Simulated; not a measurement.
Input (r2SCAN/def2-TZVP):

Input:
```yaml
crystal:
  periodic: [false, false, false]
  atoms:
    - {symbol: Cu, position_ang: [0.00000000, 0.00000000, 0.00000000]}
    - {symbol: F, position_ang: [-0.00000000, -0.00000000, -1.71081561]}
    - {symbol: F, position_ang: [0.00000000, 0.00000000, 1.71081561]}
basis:
  gaussian:
    orbitals: def2-TZVP
hamiltonian:
  xc: {name: r2SCAN}
total_charge: 1
magnetization: {spin_polarized: true, initial_magnetization: 2}
relax: {f_tol: 0.003, max_steps: 100}
```

End of the output:

```
mean field: 0.36 GiB planned
mean field evaluation 160: about -50062.5363 eV, gradient 1.5e-3 eV
mean field -50062.50249757 eV, -1839.7630332026 hartree, gradient 1.0e-6 eV, S^2 2.004898; 0 other end points of the search recorded, 0 dependent functions left out
the calculation of the forces begins
reference -50062.50252848 eV, -1839.7630343386 hartree; 24, 22 occupied and 83, 85 virtual orbitals, 765 factors
relax step   3: F+E_penalty+E_count = -50062.50249757 eV  Δ(F+E_penalty+E_count) = -1.633e-3 eV  max|allowed force component| = 7.444e-3 eV/Å  Δτ_max = 0.0088 Å  (61 SCF iters, accepted)
these checks for a lower state are left out or cut short: starts, cluster_reference, orbital_swaps, neighbouring_geometries, increment
integrals: 0.04 GiB planned
765 factors; their error is unknown
mean field: 0.36 GiB planned
mean field -50062.50249997 eV, -1839.7630332908 hartree, gradient 3.0e-6 eV, S^2 2.004900; 0 other end points of the search recorded, 0 dependent functions left out
the calculation of the forces begins
reference -50062.50253088 eV, -1839.7630344270 hartree; 24, 22 occupied and 83, 85 virtual orbitals, 765 factors
relax step   4: F+E_penalty+E_count = -50062.50249997 eV  Δ(F+E_penalty+E_count) = -2.400e-6 eV  max|allowed force component| = 1.017e-4 eV/Å  Δτ_max = 0.0003 Å  (45 SCF iters, accepted)
integrals: 0.04 GiB planned
765 factors; their error is unknown
mean field: 0.36 GiB planned
mean field evaluation 192: about -50062.5338 eV, gradient 6.9e-1 eV
mean field evaluation 224: about -50062.4746 eV, gradient 2.5e-5 eV
mean field evaluation 256: about -50062.5014 eV, gradient 4.8e-1 eV
mean field evaluation 288: about -50060.8246 eV, gradient 2.4e1 eV
mean field evaluation 320: about -50061.2302 eV, gradient 8.4e-2 eV
mean field -50062.50249997 eV, -1839.7630332908 hartree, gradient 3.0e-6 eV, S^2 2.004900; 15 other end points of the search recorded, 0 dependent functions left out
the calculation of the forces begins
reference -50062.50253088 eV, -1839.7630344270 hartree; 24, 22 occupied and 83, 85 virtual orbitals, 765 factors
Total energy: -50062.50253088 eV, -1839.7630344270 hartree
Atom 0 at     0.000000     0.000000    -0.000000 Å, force     0.000000    -0.000000    -0.000000 eV/Å
Atom 1 at    -0.000000    -0.000000    -1.697348 Å, force    -0.000000     0.000000     0.000102 eV/Å
Atom 2 at     0.000000    -0.000000     1.697348 Å, force    -0.000000    -0.000000    -0.000102 eV/Å
Dipole moment:     0.000000    -0.000000    -0.000000 e Å
```

The spin state was set by rule; other spins were not relaxed.
